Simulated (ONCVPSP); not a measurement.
# LDA (Perdew-Wang 92) ONCV dataset for Cr (Z = 24), scalar-relativistic all-electron reference.

The input file (ONCVPSP 4.0.1):

```
# ATOM AND REFERENCE CONFIGURATION
# atsym  z   nc   nv     iexc    psfile
  Cr 24.00    5    1  -001012      upf
#
#   n    l    f
    1    0    2.00
    2    0    2.00
    2    1    6.00
    3    0    2.00
    3    1    6.00
    3    2    3.00
#
# PSEUDOPOTENTIAL AND OPTIMIZATION
# lmax
    2
#
#   l,   rc,      ep,       ncon, nbas, qcut
    0    1.20    0.22    3    8    6.90
    1    1.25    0.04    3    6    7.30
    2    1.05    0.00    4    9   12.80
#
# LOCAL POTENTIAL
# lloc, lpopt,  rc(5),   dvloc0
    4    5    0.90    4.00
#
# VANDERBILT-KLEINMAN-BYLANDER PROJECTORs
# l, nproj, debl
    0    2    3.20
    1    2    1.00
    2    3    2.50
#
# MODEL CORE CHARGE
# icmod, fcfact, rcfact
    0    0.00    0.00
#
# LOG DERIVATIVE ANALYSIS
# epsh1, epsh2, depsh
   -3.00    5.00    0.02
#
# OUTPUT GRID
# rlmax, drl
    6.00    0.01
#
# TEST CONFIGURATIONS
# ncnf
    4
# nvcnf
#   n    l    f
    2
    3    2    5.00
    4    0    1.00
#
    1
    3    2    5.00
#
    1
    3    2    4.00
#
    3
    3    2    4.00
    4    0    1.00
    4    1    1.00
#
```

Command:

```bash
oncvpsp.x < Cr.dat > Cr.out
```

Output (shortened: citation, most of the input echo, consistency checks and plot data are left out):

```
ONCVPSP  (Optimized Norm-Conservinng Vanderbilt PSeudopotential)
scalar-relativistic version 4.0.1

#   n    l    f        energy (Ha)
    1    0    2.00    -2.1705734E+02
    2    0    2.00    -2.5946644E+01
    2    1    6.00    -2.2078577E+01
    3    0    2.00    -4.1279542E+00
    3    1    6.00    -3.0761734E+00
    3    2    3.00    -1.4478181E+00

Reference configufation results
  iterations    23
  all-electron total energy (Ha)   -1.04647815D+03

Begin loop to  construct optimized pseudo wave functions
and semi-local pseudopoentials for all angular momenta

   Wellstate for l =  0  n =  6
     eigenvalue =   0.2200
     asymptotic potential =   0.7200
     half-point radius =  5.2917

   Wellstate for l =  0  n =  7
     eigenvalue =   3.4200
     asymptotic potential =   3.9200
     half-point radius =  3.1702

Calculating optimized projector #   1

 for l=   0

    Fraction of norm inside rc  0.017344
    Optimizing pswf for qcut=   6.88 a_B^-1,  ecut=  23.70 Ha
    Residual kinetic energy error=  1.02D-04 Ha
 ERROR pspot:  first pseudo wave function has node,          program will stop
 ERROR pspot: try changing psp parameters for this l
```

The run stopped because the optimised pseudo-wave of the first projector has a node, so the radial equation cannot be inverted for a potential.

The run took about 0.52 s on one core of a shared server CPU.
